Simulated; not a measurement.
The numbers below are computed, except where a source is named.
The americium ion Am38+, 57 electrons, occupied as [Kr] 4d10 4f11. Code: a radial shooting solver on a logarithmic mesh with Libxc functionals. Model: non-relativistic Kohn-Sham, PBE, spin-polarised, spherical densities, point nucleus; open shells are filled with parallel spins first (spin-orbit coupling, left out, can overturn this in heavy ions); relativity is left out, which matters for an element this heavy.

X-ray form factor f0, the Fourier transform of the density (f0(0) = 57):

sin(theta)/lambda (1/angstrom),f0 (electrons)
0.05,56.928
0.1,56.711
0.15,56.352
0.2,55.856
0.25,55.227
0.3,54.471
0.4,52.615
0.5,50.361
0.6,47.797
0.8,42.103
1,36.246
1.25,29.551
1.5,24.130
2,17.319

Run time: the calculation behind this took 0.16 s on one thread (processor not recorded).
